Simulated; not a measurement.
Born–Oppenheimer molecular dynamics of ClF2HSi (5 atoms, charge 0, multiplicity 1). It starts at the highest image of a converged band. Of that band: Neighbouring images differ by up to 1.2 eV, so the band resolves the path poorly. A vibrational analysis at the climbing image gives one clearly imaginary mode, 809i cm⁻¹: a first-order saddle point.

Computed with an electronic-structure code, RKS PBE/def2-SVP.

* ensemble: NVE (velocity Verlet)
* time step: 0.5 fs
* steps asked: 200
* starting velocities drawn for: 300 K
* seed: 11770

First frame:

```xyz
5
Properties=species:S:1:pos:R:3
Si 0.183 0.000 -0.436
Cl 1.196 0.000 1.849
H 1.647 0.000 0.294
F -0.799 1.298 -0.347
F -0.799 -1.298 -0.347
```

Q: What does the run give?

A: All steps were run.

- steps done: 200
- time covered: 100 fs
- mean temperature over the second half: 3286 K
- spread of the potential energy over the second half: 91.7 meV per atom
- mean potential energy of the second half above the start: -231.7 meV per atom

The conserved energy stayed within 0.57 meV per atom of its start (net change 0.33 meV per atom), so the integration is sound. The kinetic energy rose, since the run started high on the potential surface and went downhill. A run of 0.1 ps of so small a system gives no equilibrium averages. The orbitals stay closed-shell, which can raise the energy where a bond breaks towards radicals; this wasn't checked here.

Q: What happens to the structure?

A: Between its relaxed ends the band would form Cl2–H3 and break Si1–Cl2, Si1–H3. These pairs go: Cl2–H3 1.62 → 3.41 Å, Si1–Cl2 2.50 → 2.08 Å, Si1–H3 1.64 → 1.38 Å. In the last frame they stand as before the step (other bonds may differ from the relaxed reactants and products). It ends as one piece, ClF2HSi. Pairs count as bonded within 1.25 times the sum of covalent radii (0.12 Å more for H–H). Another seed would give other details.

Q: How do temperature and energy run in time?

A: 
```csv
time (fs),T (K),potential energy less start (eV),conserved less start (meV/atom)
0,300,0.000,0.00
8,162,0.054,0.02
16,166,0.052,0.03
24,1220,-0.356,0.11
32,5641,-2.073,-0.37
40,4193,-1.510,-0.18
48,1527,-0.475,0.23
56,4647,-1.687,-0.23
64,4046,-1.456,-0.57
72,2089,-0.695,-0.13
80,3934,-1.410,-0.21
88,3697,-1.318,-0.10
96,1899,-0.621,-0.21
```

The run took 4.3 min on 1 thread of AMD EPYC 7R43 64-Core Processor (Zen 3), on a shared host, peak memory 0.12 GiB.
